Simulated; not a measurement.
Basis-set extrapolation for `BC(C)N=C=C` (PBE0-D4/def2-TZVP geometry, frozen core, the Gaussian-basis code of the program). Multiplicity 1, RHF reference.

```
                      def2-TZVPP   def2-QZVPP
                 HF  -235.273325  -235.283952
    MP2 correlation    -0.952629    -1.013861
CCSD(T) correlation    -1.044903      not run
```

Energies in hartree. Use E(X) = E(∞) + A·exp(−7.88·√X) for Hartree–Fock and E(X) = E(∞) + B·X^(−2.97) for correlation, with X = 3 and 4, and add CCSD(T) minus MP2 of the smaller set to the MP2 limit.

What is the CCSD(T) energy at the basis-set limit?

HF limit: -235.283952 + (-0.010627) × 0.13774 = -235.28542. MP2 limit: -1.013861 + (-0.061232) × 0.74074 = -1.05922. Higher-order term: -1.044903 − (-0.952629) = -0.09227. Total: -236.43691 hartree, 311.6 kJ/mol below CCSD(T)/def2-TZVPP.

Wall times of runs on this molecule (14 atoms): PBE0-D4/def2-TZVPP single point, 3.3 s; CCSD(T)/def2-TZVPP single point, 14 min. They ran on 4 threads of Arm Neoverse V2. The hosts were shared with other jobs. The program was a development build.
